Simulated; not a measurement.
Consider the substitution at a C–Al bond: `[OH][AlH][CH2]N[SiH3]` + H–F → `FCN[SiH3]` + `[OH][AlH2]`.

Calculated with an electronic-structure code (gas phase, PBE0-D4/def2-TZVP geometries, no zero-point term in ΔE). CCSD(T)/CBS adds triple-zeta CCSD(T) − MP2 to the extrapolated MP2 energy (def2 sets, frozen cores). This one scheme is used for every species. One conformer a species, not always the lowest.

| species | CCSD(T)/CBS(def2) energy (Eh) |
| --- | --- |
| `[OH][AlH][CH2]N[SiH3]` | -703.89505 |
| H–F | -100.39570 |
| `FCN[SiH3]` | -485.24366 |
| `[OH][AlH2]` | -319.03157 |

Question: Work out ΔE.

Answer: ΔE = (-485.24366) + (-319.03157) − (-703.89505) − (-100.39570) = 0.01552 Eh = +40.7 kJ/mol.

Largest T1 diagnostic among the species: 0.012.

In def2-TZVPP, CCSD(T) changes the Hartree–Fock value by +39.5 kJ/mol (the triples alone add +4.0 kJ/mol) and MP2 changes it by +48.2 kJ/mol. The D4 term adds +12.6 kJ/mol with B3LYP and +7.1 kJ/mol with PBE0; it sums over pairs of atoms, weighted by their polarisabilities, and B3LYP, whose exchange is more repulsive, gets the larger term.

B3LYP here is the variant with VWN-RPA as its local correlation; programs differ in this.

Wall-clock times of runs on species here (2 to 13 atoms): PBE0-D4/def2-TZVPP single point (4 runs), 0.15 to 4.6 s each; CCSD(T)/def2-TZVPP single point (4 runs), 0.25 s to 4.9 min each. They ran on 2 to 4 threads of Arm Neoverse V1 (where recorded). Some hosts were shared, and the program was a development build.
